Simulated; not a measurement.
Reactions of `[Cl][Ge][Br]`.

Computed with an electronic-structure code on PBE0-D4/def2-TZVP structures; ΔE is electronic, products minus reactants. CCSD(T)/CBS is the MP2 limit (def2-TZVPP, def2-QZVPP) plus CCSD(T) − MP2 in def2-TZVPP, frozen cores. This one scheme is used for every species. DFT in def2-TZVPP. For Br, Ge outer-core shells are correlated without core-valence functions, which leaves a few kJ/mol of doubt a bond. Scalar relativity is left out up to krypton. Each species was taken in one conformer, which may not be the lowest.

```tsv
reaction	ωB97M-V (eV)	r2SCAN-D4 (eV)
`[Cl][Ge][Br]` + `CC(C)O[SiH2]Cl` → `CC(C)[O][Ge][Cl]` + `Cl[SiH2]Br`	0.53	0.54
`[Cl][Ge][Br]` + H–F → `[F][Ge][Br]` + HCl	0.03	0.05
`[Cl][Ge][Br]` + dimethylamine → `C[N](C)[Ge][Cl]` + HBr	0.48	0.45
`[Cl][Ge][Br]` + H₂S → `[SH][Ge][Br]` + HCl	0.27	0.23
`[Cl][Ge][Br]` + HCl → `[Cl][Ge][Cl]` + HBr	0.07	0.09
`[Cl][Ge][Br]` + H₂O → `[OH][Ge][Br]` + HCl	0.24	0.27
`[Cl][Ge][Br]` + CH₃OH → `C[O][Ge][Cl]` + HBr	0.30	0.32
`[Cl][Ge][Br]` + HBr → `[Br][Ge][Br]` + HCl	-0.07	-0.09
`[Cl][Ge][Br]` + H₂ → `[Cl][GeH]` + HBr	1.32	1.45
`[Cl][Ge][Br]` + silanol → `[SiH3][O][Ge][Cl]` + HBr	0.22	0.27
```

(1) Give the CCSD(T)/CBS values in the same order. (An estimate is asked.)

Largest T1 diagnostic: 0.015, for `C[O][Ge][Cl]`.

## Answers

(1) The calculation gave: 0.50, 0.12, 0.38, 0.23, 0.09, 0.28, 0.30, -0.10, 1.35, 0.21 eV.

Wall times of runs on species here (2 to 15 atoms): PBE0-D4/def2-TZVPP single point (22 runs), 0.05 to 12 s each on 2 to 4 threads, plus one NVIDIA H100 GPU for 2 of the runs; PBE0-D4/def2-TZVP vibrational analysis (20 runs), 0.15 s to 8.3 min each on 2 to 4 threads. They ran on various AMD EPYC, Arm Neoverse and Intel Xeon processors (where recorded). Some hosts and some GPUs were shared, so the times are rough. The program was a development build.
